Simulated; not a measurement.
Reactions of `C[SiH](C)[AlH][Cl]`.

Gas-phase electronic energies from the program, PBE0-D4/def2-TZVP geometries. CCSD(T)/CBS is the MP2 limit (def2-TZVPP, def2-QZVPP) plus CCSD(T) − MP2 in def2-TZVPP, frozen cores. This one scheme is used for every species. Functionals use def2-TZVPP. For Br, Ge outer-core shells are correlated without core-valence functions, which leaves a few kJ/mol of doubt a bond. Scalar relativity is left out up to krypton. One conformer a species, not always the lowest. Close contacts that the SMILES don't draw, and that count in the energies: Al···F 2.02 Å in `FC[SiH2][AlH][Cl]`.

| reaction | ωB97X-V (eV) | HF/CBS(def2) (eV) | CCSD/CBS(def2) (eV) | r2SCAN-D4 (eV) | CCSD(T)/CBS(def2) (eV) |
| --- | --- | --- | --- | --- | --- |
| `C[SiH](C)[AlH][Cl]` + `N=C=O` → `O=C=[N][AlH][Cl]` + `C[SiH2]C` | -1.54 | -1.87 | -1.60 | -1.52 | -1.55 |
| `C[SiH](C)[AlH][Cl]` + `C[NH][GeH3]` → `C[SiH](C)[GeH3]` + `C[NH][AlH][Cl]` | -1.22 | -1.19 | -1.26 | -1.30 | -1.26 |
| `C[SiH](C)[AlH][Cl]` + `[NH2][AlH2]` → `C[SiH](C)[NH][AlH2]` + `[AlH2][Cl]` | -0.63 | -0.80 | -0.67 | -0.60 | -0.65 |
| `C[SiH](C)[AlH][Cl]` + CH₃OH → `CO[SiH](C)C` + `[AlH2][Cl]` | -1.07 | -1.30 | -1.09 | -1.04 | -1.06 |
| `C[SiH](C)[AlH][Cl]` + `CO[SiH](C)N` → `C[SiH](N)[AlH][Cl]` + `CO[SiH](C)C` | 0.17 | 0.14 | 0.17 | 0.17 | 0.18 |
| `C[SiH](C)[AlH][Cl]` + `[CH3][GeH2][C]#N` → `C[SiH](C)C#N` + `[CH3][GeH2][AlH][Cl]` | -0.49 | -0.52 | -0.53 | -0.55 | -0.53 |
| `C[SiH](C)[AlH][Cl]` + HCl → `[Cl][AlH][Cl]` + `C[SiH2]C` | -1.72 | -1.98 | -1.76 | -1.74 | -1.73 |
| `C[SiH](C)[AlH][Cl]` + `B[SiH2]CF` → `FC[SiH2][AlH][Cl]` + `B[SiH](C)C` | -0.28 | -0.15 | -0.27 | -0.31 | -0.29 |
| `C[SiH](C)[AlH][Cl]` + HBr → `C[SiH](C)Br` + `[AlH2][Cl]` | -1.13 | -1.33 | -1.18 | -1.11 | -1.15 |
| `C[SiH](C)[AlH][Cl]` + `N[SiH3]` → `[SiH3][NH][AlH][Cl]` + `C[SiH2]C` | -1.13 | -1.28 | -1.17 | -1.14 | -1.16 |

Largest T1 diagnostic: 0.018, for `N=C=O`.

Wall times of runs on species here (2 to 15 atoms): PBE0-D4/def2-TZVPP single point (26 runs), 0.2 to 6.5 s each on 2 to 4 threads, plus one NVIDIA H100 GPU for 2 of the runs; PBE0-D4/def2-TZVP vibrational analysis (18 runs), 1.5 s to 4.5 min each on 2 to 4 threads. They ran on various AMD EPYC, Arm Neoverse and Intel Xeon processors (where recorded). Some hosts and some GPUs were shared, and the program was a development build.
